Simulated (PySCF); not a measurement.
Simulated Si 2p region for `C[Si](C)(C)[GeH3]` (Si(GeH3)Me3), binding energy against the vacuum level.

Every computed line was given a Gaussian of 0.8 eV full width at half maximum and an area set by the number of equivalent atoms (split 2:1 within a doublet); the highest printed point is 100. Theory: delta-SCF UKS SCAN, pcX-2 on the ionised atom, pcseg-1 elsewhere, spin-free X2C (PySCF).

(binding energy (eV), intensity): (104.7, 0), (104.8, 1), (104.9, 2), (105.0, 4), (105.1, 7), (105.2, 13), (105.3, 23), (105.4, 36), (105.5, 52), (105.6, 68), (105.7, 84), (105.8, 95), (105.9, 100), (106.0, 100), (106.1, 95), (106.2, 87), (106.3, 78), (106.4, 70), (106.5, 61), (106.6, 51), (106.7, 42), (106.8, 32), (106.9, 22), (107.0, 15), (107.1, 9), (107.2, 5), (107.3, 3), (107.4, 1), (107.5, 1), (107.6, 0)

**Question.** Count the maxima, the lines and the sites behind this envelope.

**Answer.** The curve has 1 maximum (at 105.9 eV). Under it lie 2 lines from 1 inequivalent silicon site, drawn as a 2p3/2, 2p1/2 pair. At this width some lines have no maximum of their own.

**Question.** Decompose the envelope and assign each component. Bonds: Si1–Ge2, Si1–C6, Si1–C10, Si1–C14. Hydrogens: H3, H4, H5 on Ge2; H7, H8, H9 on C6; H11, H12, H13 on C10; H15, H16, H17 on C14.

**Answer.** 
```
position (eV)  relative area      line  atoms                   environment
       105.86           0.67  Si 2p3/2    Si1  silicon bonded to 3 C and Ge
       106.49           0.33  Si 2p1/2    Si1  silicon bonded to 3 C and Ge
```

**Question.** What are the centre and the root-mean-square width of the whole band?

**Answer.** The area-weighted mean of the lines is 106.07 eV. Their own spread about it is 0.29 eV (rms) and each Gaussian has σ = 0.8/2.355 = 0.34 eV; the variances add, which gives 0.45 eV.

No satellites, vibrations or lifetime broadening are included. 2p3/2 and 2p1/2 are the ΔSCF energy of one spin-free 2p hole plus the eigenvalues of a spin–orbit and ligand-field matrix of the shell. 2p1/2 minus 2p3/2 (ligand field included): Si 0.62 eV. Isolated species at its PBE0-D3(BJ)/def2-SVP geometry, gas phase.

On an Intel Xeon at 2.50 GHz with one thread, on a shared host, this took 71 s wall and 0.72 GiB of memory at its peak.
